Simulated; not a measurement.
Values are calculated unless marked as measured or tabulated.
Ionisation ladder of dysprosium, from Dy22+ to Dy43+. Each ion is in the ground configuration listed by NIST, and IE = E(next ion) - E(this ion). Level of theory: Dirac Kohn-Sham, BLYP, spin-unpolarised, spherical densities, finite nucleus; open shells fill j = l - 1/2 first; Fermi nuclear charge, rms radius 5.2218 fm (a radial shooting solver on a logarithmic mesh with Libxc functionals).

| species | configuration | E (hartree) | IE, Delta-SCF (eV) | -e(HOMO) (eV) | HOMO | IE, NIST (eV) | kind | error (eV) |
|---|---|---|---|---|---|---|---|---|
| Dy22+ | [Kr] 4d8 | -11972.3053 | 745.44 | 724.85 | 4d5/2 | 743 | theory | +2.4 |
| Dy23+ | [Kr] 4d7 | -11944.9109 | 787.04 | 766.14 | 4d5/2 | 786 | theory | +1.0 |
| Dy24+ | [Kr] 4d6 | -11915.9876 | 829.27 | 808.06 | 4d5/2 | 827 | theory | +2.3 |
| Dy25+ | [Kr] 4d5 | -11885.5123 | 872.12 | 850.59 | 4d5/2 | 872 | theory | +0.1 |
| Dy26+ | [Kr] 4d4 | -11853.4626 | 925.56 | 903.49 | 4d3/2 | 924 | theory | +1.6 |
| Dy27+ | [Kr] 4d3 | -11819.4490 | 970.08 | 947.72 | 4d3/2 | 969 | theory | +1.1 |
| Dy28+ | [Kr] 4d2 | -11783.7993 | 1015.2 | 992.54 | 4d3/2 | 1014 | theory | +1.2 |
| Dy29+ | [Kr] 4d1 | -11746.4917 | 1060.9 | 1037.9 | 4d3/2 | 1059 | theory | +1.9 |
| Dy30+ | [Kr] | -11707.5051 | 1234.0 | 1211.1 | 4p3/2 | 1232 | theory | +2.0 |
| Dy31+ | [Ar] 3d10 4s2 4p5 | -11662.1568 | 1280.0 | 1256.9 | 4p3/2 | 1275 | theory | +5.0 |
| Dy32+ | [Ar] 3d10 4s2 4p4 | -11615.1190 | 1326.3 | 1303.1 | 4p3/2 | 1325 | theory | +1.3 |
| Dy33+ | [Ar] 3d10 4s2 4p3 | -11566.3800 | 1372.8 | 1349.5 | 4p3/2 | 1371 | theory | +1.8 |
| Dy34+ | [Ar] 3d10 4s2 4p2 | -11515.9297 | 1474.5 | 1450.1 | 4p1/2 | 1468 | theory | +6.5 |
| Dy35+ | [Ar] 3d10 4s2 4p1 | -11461.7418 | 1523.4 | 1498.9 | 4p1/2 | 1520 | theory | +3.4 |
| Dy36+ | [Ar] 3d10 4s2 | -11405.7586 | 1649.0 | 1624.8 | 4s1/2 | 1638 | theory | +11.0 |
| Dy37+ | [Ar] 3d10 4s1 | -11345.1575 | 1697.7 | 1673.2 | 4s1/2 | 1691.7 | semi-emp. | +6.0 |
| Dy38+ | [Ar] 3d10 | -11282.7670 | 2882.9 | 2828.5 | 3d5/2 | 2882 | theory | +0.9 |
| Dy39+ | [Ar] 3d9 | -11176.8221 | 2992.7 | 2937.5 | 3d5/2 | 2987 | theory | +5.7 |
| Dy40+ | [Ar] 3d8 | -11066.8435 | 3103.9 | 3048.0 | 3d5/2 | 3098 | theory | +5.9 |
| Dy41+ | [Ar] 3d7 | -10952.7767 | 3216.6 | 3160.0 | 3d5/2 | 3217 | theory | -0.4 |
| Dy42+ | [Ar] 3d6 | -10834.5677 | 3330.8 | 3273.5 | 3d5/2 | 3331 | theory | -0.2 |
| Dy43+ | [Ar] 3d5 | -10712.1633 | 3446.4 | 3388.4 | 3d5/2 | 3445 | theory | +1.4 |

Reference values: NIST Atomic Spectra Database (exp. = measured, semi-emp. = semi-empirical, theory = theoretical value adopted there). The ionisation energy per charge of the ion left behind rises most, in proportion, at Dy38+ ([Ar] 3d10), from 44.677 to 73.921 eV. Spin polarisation and multiplet splitting are left out, so open shells lie too high by an amount that depends on their filling.

Beside tabulated values, note that spin-unpolarised runs miss the spin-polarisation part of the exchange energy of open shells.

Timing: 23 timed runs behind this needed 0.06 to 0.1 s of wall time each (median 0.08 s), on one thread (processor not recorded).
